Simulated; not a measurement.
Species: Fm18+. Configuration: [Hg] 5f2. All-electron calculation, scalar-relativistic Kohn-Sham, SCAN, spin-unpolarised, spherical densities, finite nucleus; meta-GGA in the generalised Kohn-Sham scheme; Fermi nuclear charge, rms radius 5.89 fm (estimated from 0.836 A^(1/3) + 0.57 fm). Program: a radial shooting solver on a logarithmic mesh with Libxc functionals.

Local quantities along the radius. ELF = 1/(1 + alpha^2) is the electron localisation function; alpha = (tau - tau_W)/tau_unif compares the Pauli kinetic energy density with that of the uniform gas; s = |grad rho|/(2 (3 pi^2)^(1/3) rho^(4/3)) is the reduced gradient; -r V(r) is the screened charge that the Kohn-Sham potential presents (atomic units); 4 pi r^2 rho is in e/bohr. tau is taken from the large components.

r (bohr)	ELF	alpha	s	-r V(r)	4 pi r^2 rho
0.0007777	1.000	0.01720	1.069	99.50	25.64
0.001046	1.000	0.02025	0.9294	99.30	36.57
0.001395	0.999	0.02458	0.8272	99.04	50.63
0.001875	0.999	0.03140	0.7525	98.69	68.91
0.002521	0.998	0.04256	0.7055	98.22	90.56
0.003389	0.996	0.06221	0.6843	97.60	113.7
0.004521	0.990	0.09855	0.6877	96.81	133.9
0.006078	0.970	0.1768	0.7140	95.78	146.9
0.008171	0.888	0.3558	0.7521	94.50	147.7
0.0109	0.648	0.7374	0.7555	92.60	137.9
0.01465	0.373	1.296	0.6236	90.69	129.0
0.0197	0.374	1.293	0.3772	87.84	139.7
0.02628	0.606	0.8057	0.2819	84.98	173.0
0.03533	0.748	0.5804	0.3593	80.88	201.1
0.0475	0.615	0.7908	0.4693	75.80	187.1
0.06386	0.356	1.345	0.3714	70.54	160.5
0.08517	0.518	0.9654	0.1983	64.31	179.8
0.1145	0.702	0.6522	0.3256	57.84	193.9
0.154	0.415	1.186	0.4358	50.70	141.8
0.2053	0.419	1.178	0.1665	42.98	130.7
0.2761	0.714	0.6332	0.2872	36.49	143.9
0.3712	0.478	1.044	0.5396	30.07	85.32
0.495	0.364	1.322	0.3311	25.63	51.22
0.6656	0.676	0.6922	0.4035	22.43	43.25
0.8948	0.513	0.9742	0.7795	19.98	20.96
1.203	0.292	1.555	1.521	19.00	5.553
1.605	0.092	3.145	4.108	18.30	0.6821
2.157	0.003	18.57	18.40	18.11	0.01959

On this mesh the ELF has minima near r = 0.017, 0.064, 0.18, 0.43 bohr, which separate the shells, and maxima near 0.035 (0.75), 0.11 (0.70), 0.28 (0.71), 0.67 (0.68).

Run time: the calculation behind this needed 0.21 s of wall time on one thread of Intel Xeon Platinum 8375C. The host was shared, so the time is rough.
